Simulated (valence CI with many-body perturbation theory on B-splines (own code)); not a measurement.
## Pa76+: calculated level list

Calculated by valence CI with perturbative core correlation (CI+MBPT): five valence electrons over a frozen Dirac-Fock core [Ne], radial functions for each j: 9 s, 9 p, 8 d, 6 f, 3 g, 1 h, with the one-electron correlation potential Σ1 (screened to all orders), the two-electron term Σ2, the three-electron term Σ3, Breit, model QED; selected single and double excitations, second order for the rest (own B-spline code, finite nucleus).

The last digits are not significant, and no measured levels were compared; by estimate large intervals hold to a few tenths of a per cent, small ones and those within an open d or f shell to about a per cent. Among the levels kept, up to 620 cm⁻¹ of a level comes from second order outside the variational space, and about a tenth of that is noise between levels of different J, which matters for small intervals.

Levels 1 to 45 of 53, with energies above the lowest level, (3s^2 3p1/2^2 3p3/2) J=3/2. "Leading %" is the weight of the configuration and term that name the level; weights of strongly mixed levels are sums over their largest components and can fall short. In the jj column 3d3/2^4 stands for four electrons in 3d with j = 3/2. Lifetimes count E1, E2, E3, M1 and M2 decay at the calculated energies, and are blank where another channel may lead or the interval is too uncertain; long ones can be off by a factor of two.

```
No.  Configuration  Term    J  E (× 10³ cm⁻¹)  Leading %                      Leading jj     Second component  Lifetime
  1        3s2 3p3   2P°  3/2            0.00         49      3s^2 3p1/2^2 3p3/2 (100 %)     27 % 3s2 3p3 2D°          
  2     3s2 3p2 3d    2D  3/2          2422.5         43      3s^2 3p1/2^2 3d3/2 (100 %)   32 % 3s2 3p2 3d 4F   46.4 ps
  3     3s2 3p2 3d    2D  5/2          4275.2         36      3s^2 3p1/2^2 3d5/2 (100 %)   19 % 3s2 3p2 3d 4D   1.27 ps
  4        3s2 3p3   4S°  3/2          7760.9         55      3s^2 3p1/2 3p3/2^2 (100 %)     44 % 3s2 3p3 2D°    122 ps
  5        3s2 3p3   2D°  5/2          7876.6        100      3s^2 3p1/2 3p3/2^2 (100 %)                         193 ps
  6        3s2 3p3   2P°  1/2          8041.4         99       3s^2 3p1/2 3p3/2^2 (99 %)                         207 ps
  7         3s 3p4    4P  5/2          9752.7         64       3s 3p1/2^2 3p3/2^2 (93 %)       29 % 3s 3p4 2D    501 fs
  8         3s 3p4    2P  3/2           10013         27       3s 3p1/2^2 3p3/2^2 (52 %)       18 % 3s 3p4 2D    307 fs
  9         3s 3p4    2S  1/2           10073         51       3s 3p1/2^2 3p3/2^2 (77 %)       19 % 3s 3p4 4P    296 fs
 10     3s2 3p2 3d    4F  5/2           10145         47   3s^2 3p1/2 3p3/2 3d3/2 (98 %)   43 % 3s2 3p2 3d 2F   54.5 ps
 11     3s2 3p2 3d    4D  1/2           10188         76   3s^2 3p1/2 3p3/2 3d3/2 (96 %)   14 % 3s2 3p2 3d 2P   23.9 ps
 12     3s2 3p2 3d    4D  3/2           10203         26   3s^2 3p1/2 3p3/2 3d3/2 (84 %)   26 % 3s2 3p2 3d 4F    486 fs
 13     3s2 3p2 3d    2G  7/2           10268         56   3s^2 3p1/2 3p3/2 3d3/2 (99 %)   25 % 3s2 3p2 3d 2F    236 ps
 14     3s2 3p2 3d    2D  5/2           10601         37   3s^2 3p1/2 3p3/2 3d3/2 (95 %)   25 % 3s2 3p2 3d 2F   53.8 fs
 15     3s2 3p2 3d    2P  1/2           10739         34   3s^2 3p1/2 3p3/2 3d3/2 (83 %)   27 % 3s2 3p2 3d 4P   37.1 fs
 16     3s2 3p2 3d    2D  3/2           10772         24   3s^2 3p1/2 3p3/2 3d3/2 (68 %)   19 % 3s2 3p2 3d 4P   24.8 fs
 17     3s2 3p2 3d    4D  7/2           11852         48  3s^2 3p1/2 3p3/2 3d5/2 (100 %)   36 % 3s2 3p2 3d 4F    131 ps
 18     3s2 3p2 3d    2G  9/2           11981         65  3s^2 3p1/2 3p3/2 3d5/2 (100 %)   35 % 3s2 3p2 3d 4F   3.71 ns
 19     3s2 3p2 3d    2P  3/2           11997         47   3s^2 3p1/2 3p3/2 3d5/2 (99 %)   23 % 3s2 3p2 3d 4P   1.46 ps
 20     3s2 3p2 3d    2F  5/2           12033         40   3s^2 3p1/2 3p3/2 3d5/2 (99 %)   23 % 3s2 3p2 3d 2D   1.77 ps
 21      3s 3p3 3d   4D°  5/2           12139         29   3s 3p1/2^2 3p3/2 3d3/2 (97 %)   16 % 3s 3p3 3d 6D°   9.17 ps
 22      3s 3p3 3d   4D°  3/2           12158         28   3s 3p1/2^2 3p3/2 3d3/2 (97 %)   19 % 3s 3p3 3d 6D°   2.29 ps
 23      3s 3p3 3d   4P°  1/2           12189         47   3s 3p1/2^2 3p3/2 3d3/2 (98 %)   25 % 3s 3p3 3d 6D°   8.77 ps
 24     3s2 3p2 3d    2D  5/2           12207         40   3s^2 3p1/2 3p3/2 3d5/2 (98 %)   39 % 3s2 3p2 3d 4P    552 fs
 25     3s2 3p2 3d    2F  7/2           12242         68   3s^2 3p1/2 3p3/2 3d5/2 (99 %)   17 % 3s2 3p2 3d 4F    710 fs
 26      3s 3p3 3d   2F°  7/2           12259         26   3s 3p1/2^2 3p3/2 3d3/2 (98 %)   22 % 3s 3p3 3d 4F°   8.39 ps
 27     3s2 3p2 3d    2D  3/2           12335         59   3s^2 3p1/2 3p3/2 3d5/2 (99 %)   23 % 3s2 3p2 3d 2P    980 fs
 28     3s2 3p2 3d    2P  1/2           12367         55   3s^2 3p1/2 3p3/2 3d5/2 (98 %)   38 % 3s2 3p2 3d 2S    730 fs
 29      3s 3p3 3d   2D°  3/2           12431         20   3s 3p1/2^2 3p3/2 3d3/2 (82 %)   11 % 3s 3p3 3d 4D°    319 fs
 30     3s2 3p 3d2   4G°  5/2           12497         23   3s 3p1/2^2 3p3/2 3d3/2 (55 %)   16 % 3s 3p3 3d 2F°    280 fs
 31      3s 3p3 3d   4D°  1/2           12577         39   3s 3p1/2^2 3p3/2 3d3/2 (83 %)   26 % 3s 3p3 3d 2P°    141 fs
 32     3s2 3p 3d2   4G°  5/2           12768         28       3s^2 3p1/2 3d3/2^2 (54 %)  20 % 3s2 3p 3d2 2F°   55.3 fs
 33     3s2 3p 3d2   2P°  1/2           13204         40       3s^2 3p1/2 3d3/2^2 (83 %)  31 % 3s2 3p 3d2 4D°   39.0 fs
 34     3s2 3p 3d2   2D°  3/2           13255         34       3s^2 3p1/2 3d3/2^2 (81 %)  26 % 3s2 3p 3d2 4F°   24.7 fs
 35      3s 3p3 3d   4F°  9/2           13837         51   3s 3p1/2^2 3p3/2 3d5/2 (99 %)   25 % 3s 3p3 3d 6D°   14.1 ps
 36      3s 3p3 3d   4D°  5/2           14025         29   3s 3p1/2^2 3p3/2 3d5/2 (97 %)   20 % 3s 3p3 3d 4P°    526 fs
 37      3s 3p3 3d   4D°  7/2           14095         33   3s 3p1/2^2 3p3/2 3d5/2 (95 %)   20 % 3s 3p3 3d 2F°    860 fs
 38      3s 3p3 3d   2D°  3/2           14139         35   3s 3p1/2^2 3p3/2 3d5/2 (94 %)   17 % 3s 3p3 3d 4D°    561 fs
 39      3s 3p3 3d   2F°  7/2           14250         25   3s 3p1/2^2 3p3/2 3d5/2 (83 %)   16 % 3s 3p3 3d 4D°    163 fs
 40      3s 3p3 3d   2P°  1/2           14376         47   3s 3p1/2^2 3p3/2 3d5/2 (96 %)   29 % 3s 3p3 3d 4D°    964 fs
 41     3s2 3p 3d2   4F°  5/2           14384         14   3s 3p1/2^2 3p3/2 3d5/2 (62 %)   14 % 3s 3p3 3d 2D°    354 fs
 42      3s 3p3 3d   2P°  3/2           14421         26   3s 3p1/2^2 3p3/2 3d5/2 (80 %)   11 % 3s 3p3 3d 4P°    210 fs
 43     3s2 3p 3d2   4G°  7/2           14444         50   3s^2 3p1/2 3d3/2 3d5/2 (95 %)  15 % 3s2 3p 3d2 2G°    771 fs
 44     3s2 3p 3d2   2D°  5/2           14494         22   3s^2 3p1/2 3d3/2 3d5/2 (85 %)  18 % 3s2 3p 3d2 4G°    453 fs
 45     3s2 3p 3d2   4D°  3/2           14549         42   3s^2 3p1/2 3d3/2 3d5/2 (97 %)  18 % 3s2 3p 3d2 2D°    734 fs
```

The ionisation energy to 3s2 3p2 3P_0 of the next ion comes out as 9949.4 eV (NIST: 9950 ± 110 eV (theoretical)). All 53 levels together are meant to be complete up to 15165 × 10³ cm⁻¹.

The calculation behind this took 2.9 min of wall time on one thread of Arm Neoverse V1. The host was shared with other jobs.
